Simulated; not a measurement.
Ts, 117 electrons, occupied as [Rn] 5f14 6d9 7s2 7p6 (a chosen configuration; the ground configuration is not known).

All-electron calculation, scalar-relativistic Kohn-Sham, revPBE, spin-unpolarised, spherical densities, finite nucleus; Fermi nuclear charge, rms radius 6.13 fm (estimated from 0.836 A^(1/3) + 0.57 fm). Program: a radial shooting solver on a logarithmic mesh with Libxc functionals.

Energy parts (eV):
total: -1439178.14
kinetic: 1989155.45
electron-nucleus: -3910029.63
Hartree: 501951.85
exchange-correlation: -20255.81

Orbitals (lengths in bohr, moments of r in powers of bohr; r(max) is where P^2 peaks; r(90%) holds 90 % of the orbital's charge):
| orbital | occ. | eigenvalue (eV) | r(90%) | <r^4> | r(max) |
|---|---|---|---|---|---|
| 1s | 2 | -217285.6 | 0.0173 | 4.632e-08 | 0.004617 |
| 2s | 2 | -45280.78 | 0.0601 | 5.445e-06 | 0.03127 |
| 2p | 6 | -32826.34 | 0.0647 | 7.366e-06 | 0.02996 |
| 3s | 2 | -12283.45 | 0.147 | 0.0001966 | 0.09150 |
| 3p | 6 | -8982.552 | 0.166 | 0.0003175 | 0.1018 |
| 3d | 10 | -7166.944 | 0.159 | 0.0002612 | 0.08482 |
| 4s | 2 | -3603.534 | 0.303 | 0.003645 | 0.2033 |
| 4p | 6 | -2537.925 | 0.348 | 0.006331 | 0.2319 |
| 4d | 10 | -1848.741 | 0.367 | 0.007741 | 0.2351 |
| 4f | 14 | -1233.630 | 0.358 | 0.006833 | 0.1973 |
| 5s | 2 | -989.8921 | 0.582 | 0.05085 | 0.4031 |
| 5p | 6 | -631.1450 | 0.685 | 0.09750 | 0.4683 |
| 5d | 10 | -375.5148 | 0.780 | 0.1618 | 0.5136 |
| 6s | 2 | -210.6549 | 1.15 | 0.7742 | 0.7828 |
| 5f | 14 | -144.9490 | 0.929 | 0.3225 | 0.5553 |
| 6p | 6 | -107.2563 | 1.44 | 1.903 | 0.9525 |
| 6d | 9 | -34.4935 | 1.93 | 6.137 | 1.172 |
| 7s | 2 | -26.5844 | 2.62 | 20.60 | 1.655 |
| 7p | 6 | -6.9955 | 4.03 | 116.8 | 2.304 |

The highest occupied level is 7p at -6.995 eV. The density falls to 0.001 e/bohr^3 at r = 4.81 bohr. The electron density at the nucleus is 6.524e+07 e/bohr^3 (large components only).

Timing: the calculation behind this took 0.26 s of wall time on one thread of Arm Neoverse N1. The host was shared with other jobs.
